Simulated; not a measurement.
Sm III, configuration [Xe] 4f6 (the NIST ground configuration). Calculated with a radial shooting solver on a logarithmic mesh with Libxc functionals: scalar-relativistic Kohn-Sham, LDA (Slater exchange, Perdew-Wang correlation), spin-polarised, spherical densities, finite nucleus; open shells are filled with parallel spins first (spin-orbit coupling, left out, can overturn this in heavy ions); Fermi nuclear charge, rms radius 5.0819 fm.

Normalised radial functions P(r) = r R(r), r in bohr:

r	4d up	5s down	5p up
0.002149	0.0001	0.0719	0.0032
0.002843	0.0001	0.0879	0.0052
0.003762	0.0003	0.1057	0.0083
0.004978	0.0006	0.1240	0.0133
0.006587	0.0013	0.1407	0.0212
0.008715	0.0028	0.1519	0.0334
0.01153	0.0060	0.1521	0.0515
0.01526	0.0127	0.1337	0.0774
0.02019	0.0260	0.0889	0.1118
0.02671	0.0519	0.0131	0.1527
0.03534	0.0996	-0.0881	0.1925
0.04676	0.1819	-0.1901	0.2143
0.06187	0.3106	-0.2452	0.1922
0.08186	0.4847	-0.1949	0.1006
0.1083	0.6691	-0.0134	-0.0614
0.1433	0.7739	0.2308	-0.2375
0.1896	0.6644	0.3579	-0.3082
0.2509	0.2400	0.1913	-0.1615
0.3293	-0.4167	-0.2083	0.1602
0.4357	-1.0693	-0.5174	0.4389
0.5765	-1.3550	-0.3498	0.3745
0.7628	-1.1648	0.2525	-0.0728
1.009	-0.7161	0.8286	-0.6127
1.335	-0.3115	0.9829	-0.8948
1.767	-0.0913	0.7291	-0.8065
2.338	-0.0166	0.3610	-0.5046
3.093	-0.0016	0.1151	-0.2170
4.093	-0.0001	0.0215	-0.0596
5.416	0.0000	0.0020	-0.0093

4d up: eigenvalue -143.35 eV, 1 radial node at r = 0.279 bohr, <r> = 0.671 bohr, 90 % of the charge inside 1.01 bohr. 5s down: eigenvalue -55.195 eV, 4 radial nodes at r = 0.0278, 0.110, 0.288, 0.687 bohr, <r> = 1.42 bohr, 90 % of the charge inside 2.05 bohr. 5p up: eigenvalue -37.429 eV, 3 radial nodes at r = 0.0984, 0.290, 0.735 bohr, <r> = 1.64 bohr, 90 % of the charge inside 2.40 bohr.

Timing: the run behind this took 0.22 s (wall time) on one thread (processor not recorded).
